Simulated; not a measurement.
Species: Ra2+. Configuration: [Rn].

Method: scalar-relativistic Kohn-Sham, PBE, spin-unpolarised, spherical densities, finite nucleus; Fermi nuclear charge, rms radius 5.7211 fm; computed with a radial shooting solver on a logarithmic mesh with Libxc functionals.

Energy parts (eV):
total: -679260.86
kinetic: 784426.30
electron-nucleus: -1706574.92
Hartree: 254747.29
exchange-correlation: -11859.53

Orbitals (lengths in bohr, moments of r in powers of bohr; <r^-3> diverges for s and p1/2; r(max) is where P^2 peaks):
orbital  occ.  eigenvalue (eV)  <r^-3>    r(max)   <1/r>      <r^2>
1s          2        -104132.6       -  0.008785   113.5  0.0002963
2s          2        -19149.77       -   0.05166   26.72   0.004453
2p          6        -16146.39   39410   0.04364   22.83   0.003896
3s          2        -4759.847       -    0.1459   9.882    0.02853
3p          6        -3915.593    9394    0.1476   8.773    0.03012
3d         10        -3130.363    1084    0.1204   8.181    0.02502
4s          2        -1177.124       -    0.3260   4.293     0.1334
4p          6        -900.7316    2407    0.3463   3.815     0.1543
4d         10        -604.8177   250.5    0.3502   3.443     0.1700
4f         14        -284.9997   54.33    0.3080   3.087     0.1772
5s          2        -254.5948       -    0.6889   1.891     0.5986
5p          6        -172.0604   526.5    0.7652   1.634     0.7650
5d         10         -81.6101   42.33    0.8809   1.322      1.129
6s          2         -47.1927       -     1.518  0.7806      3.115
6p          6         -28.6637   76.80     1.828  0.6208      4.766

The highest occupied level is 6p at -28.664 eV. The electron density at the nucleus is 4.848e+06 e/bohr^3 (large components only). Summed over all electrons, <r^2> = 57.79 bohr^2, which gives a Langevin (diamagnetic) susceptibility term of -45.8 x 10^-6 cm^3/mol. For comparison, the ionisation energy in NIST's Atomic Spectra Database is 31 eV (theoretical). In exact Kohn-Sham theory the highest level is minus the ionisation energy, but local and semilocal functionals leave it too shallow, through self-interaction and a potential that decays too fast; potentials with the right tail come closer.

Beside tabulated values, note that scalar-relativistic runs lack spin-orbit coupling.

The run behind this took 0.2 s of wall time on one thread (processor not recorded).
